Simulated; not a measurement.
Consider the substitution at a C–C bond: `CCC(=O)CC(=O)CC` + `NC[TeH]` → `CNC[TeH]` + `CCC(=O)CC(C)=O`.

Gas-phase electronic energies from the program, PBE0-D4/def2-TZVP geometries. CBS: MP2 limit from def2 TZ/QZ plus the TZ coupled-cluster correction, frozen cores. DFT in def2-TZVPP. B3LYP here is the variant with VWN-RPA as its local correlation; programs differ in this. def2 core potentials past Kr. For Te outer-core shells are correlated without core-valence functions, which leaves a few kJ/mol of doubt a bond. One conformer a species, not always the lowest.

`CCC(=O)CC(=O)CC`:

Z-matrix (Å, degrees):
```
C
C 1 1.513
H 1 1.091 2 111.0
H 1 1.091 2 110.9 3 119.2
H 1 1.091 2 110.7 3 -120.6
C 2 1.503 1 114.0 3 -58.5
H 2 1.097 1 112.3 3 179.8
H 2 1.098 1 111.6 3 62.6
C 6 1.522 2 115.7 1 -172.3
O 6 1.205 2 123.5 1 5.1
C 9 1.522 6 106.9 2 91.2
H 9 1.090 6 111.0 2 -26.7
H 9 1.090 6 108.3 2 -149.1
O 11 1.205 9 120.7 6 -86.4
C 11 1.503 9 115.7 6 91.0
C 15 1.513 11 114.0 9 -172.3
H 15 1.098 11 106.8 9 64.0
H 15 1.097 11 106.9 9 -47.6
H 16 1.091 15 110.7 11 -179.0
H 16 1.091 15 111.0 11 -58.5
H 16 1.091 15 110.9 11 60.7
```

`NC[TeH]`:

Z-matrix (Å, degrees):
```
C
Te 1 2.168
N 1 1.439 2 107.9
H 1 1.095 2 106.1 3 -125.7
H 1 1.088 2 107.3 3 117.9
H 2 1.660 1 93.9 3 146.0
H 3 1.012 1 111.4 2 166.7
H 3 1.012 1 111.6 2 -71.4
```

`CNC[TeH]`:

Cartesian coordinates in Å:
```
C -1.363 -0.920 0.051
N -0.508 0.149 0.524
C 0.570 0.444 -0.376
Te 1.658 2.154 0.368
H -2.137 -1.123 0.793
H -0.827 -1.861 -0.159
H -1.860 -0.608 -0.871
H -0.146 -0.056 1.447
H 0.163 0.711 -1.352
H 1.307 -0.360 -0.517
H 3.143 1.469 0.090
```

`CCC(=O)CC(C)=O`:

Z-matrix (Å, degrees):
```
C
C 1 1.513
H 1 1.091 2 110.7
H 1 1.091 2 110.9 3 -120.3
H 1 1.091 2 111.0 3 120.6
C 2 1.503 1 114.0 3 -179.0
H 2 1.097 1 112.3 3 59.1
H 2 1.098 1 111.5 3 -58.0
C 6 1.523 2 115.7 1 -172.1
O 6 1.205 2 123.5 1 5.3
C 9 1.523 6 107.0 2 92.3
H 9 1.090 6 111.1 2 -25.7
H 9 1.090 6 108.2 2 -148.1
C 11 1.498 9 115.9 6 87.8
O 11 1.205 9 120.7 6 -89.9
H 14 1.088 11 110.5 9 -170.5
H 14 1.094 11 109.2 9 68.9
H 14 1.094 11 109.8 9 -47.9
```

**Question.** Is it downhill or uphill in electronic energy at CCSD(T)/CBS, and by how much? (Estimate.)

**Answer.** The program gave: Uphill: ΔE = +6.7 kcal/mol.

**Question.** What do these levels give: B3LYP-D4, ωB97X-V, B2PLYP, MP2/def2-TZVPP, SCS-MP2/def2-QZVPP, HF/CBS(def2)? (An estimate is asked.)

**Answer.** Computed: B3LYP-D4 6.0, ωB97X-V 6.3, B2PLYP 6.1, MP2/def2-TZVPP 6.6, SCS-MP2/def2-QZVPP 6.3, HF/CBS(def2) 5.9 kcal/mol.

Largest T1 diagnostic among the species: 0.014.

Wall-clock times of runs on species here (8 to 21 atoms): PBE0-D4/def2-TZVPP single point (4 runs), 2.6 to 7.5 s each on 2 to 4 threads, plus one NVIDIA H100 GPU for 2 of the runs; wB97X-V/def2-TZVPP single point (4 runs), 8 to 13 s each on 2 to 4 threads, plus one NVIDIA H100 GPU for 2 of the runs; PBE0-D4/def2-TZVP relaxation (4 runs), 29 to 39 s each on 2 to 4 threads, plus one NVIDIA H100 GPU for 2 of the runs; PBE0-D4/def2-TZVP vibrational analysis (2 runs), 93 s to 2.3 min each on 2 to 4 threads. They ran on AMD EPYC 7R13 or Arm Neoverse V1 (where recorded). Some hosts and some GPUs were shared, so the times are rough. The program was a development build.
